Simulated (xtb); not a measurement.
H₃Al, singlet, geometry from GFN2-xTB (such geometries of metal compounds can be far from the true shape). Base run: GFN2-xTB (xtb 6.7.1).

Geometry (Å):
```xyz
4

Al     0.0000     0.0000     0.0000
H      0.6428    -0.4551     1.3386
H     -0.2758     1.5068    -0.2562
H     -0.3670    -1.0516    -1.0823
```
Charge 0, spin multiplicity 1.
All else is at xtb's defaults.
Base energy -2.58782 Eh.

Variants of this job, named by their change:

| change | ΔE vs base (eV) | SCF cycles |
|---|---|---|
| base | 0.00 | 10 |
| charge = 0; multiplicity = 5 | 11.35 | 11 |
| charge = -1; multiplicity = 2 | -2.58 | 14 |
| charge = 1; multiplicity = 2 | 15.07 | 10 |
| charge = 0; multiplicity = 3 | 5.43 | 14 |
| charge = 1; multiplicity = 4 | 20.18 | 29 |
| charge = 2; multiplicity = 1 | 37.51 | 11 |

All states are at the same geometry, so the differences are vertical. In GFN-xTB differences between charges lack an empirical shift and aren't ionisation energies, and spin states lack spin polarisation.
